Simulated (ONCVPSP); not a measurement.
**How hard is this francium ONCV potential?**

ONCVPSP 4.0.1 input, shortened (lines: element, Z, core and valence counts, functional; n l f; lmax; l rc ep ncon nbas qcut; lloc lpopt rc5 dvloc0; l nproj debl; icmod fcfact rcfact), PBE, scalar-relativistic:

```
  Fr 87.00   13    4        4      upf
    1    0    2.00
    2    0    2.00
    2    1    6.00
    3    0    2.00
    3    1    6.00
    3    2   10.00
    4    0    2.00
    4    1    6.00
    4    2   10.00
    4    3   14.00
    5    0    2.00
    5    1    6.00
    5    2   10.00
    6    0    2.00
    6    1    6.00
    7    0    0.50
    7    1    0.50
    2
    0    2.75    0.00    4    9    4.20
    1    4.00    0.00    4    8    4.10
    2    3.75    0.28    4    7    2.50
    4    5    2.00    3.00
    0    2    1.70
    1    3    2.20
    2    2    2.00
    0    0.00    0.00
```

In the d channel the program set the typed energies aside and used 0.050, 2.050 Ha.

For each optimised wave give the share of its norm inside rc, the residual kinetic energy above qcut (Ha) and the cutoffs (Ha) for errors of 10, 1, 0.1 and 0.01 mHa per electron.

```
         wave  norm inside rc  residual KE  10 mHa  1 mHa  0.1 mHa  0.01 mHa
           6s           0.942      6.0e-06     4.2    6.2      7.3       9.2
           7s           0.050      3.9e-06     1.6    5.2      6.9       8.6
           6p           0.969      1.3e-09     2.5    3.5      4.4       5.1
           7p           0.039      1.9e-08     1.2    2.3      3.2       3.9
p projector 3           0.212      3.6e-05     3.9    5.1      7.2      13.2
d projector 1           0.174      1.0e-04     1.4    2.3      3.2       8.3
d projector 2           0.252      9.6e-02     3.8    4.9     11.5      14.1
```

The occupied waves need 6.2 Ha and 7.3 Ha for 1 and 0.1 mHa.

Time and hardware: the ONCVPSP run behind this took 7.9 s of wall time on one thread (processor not recorded).
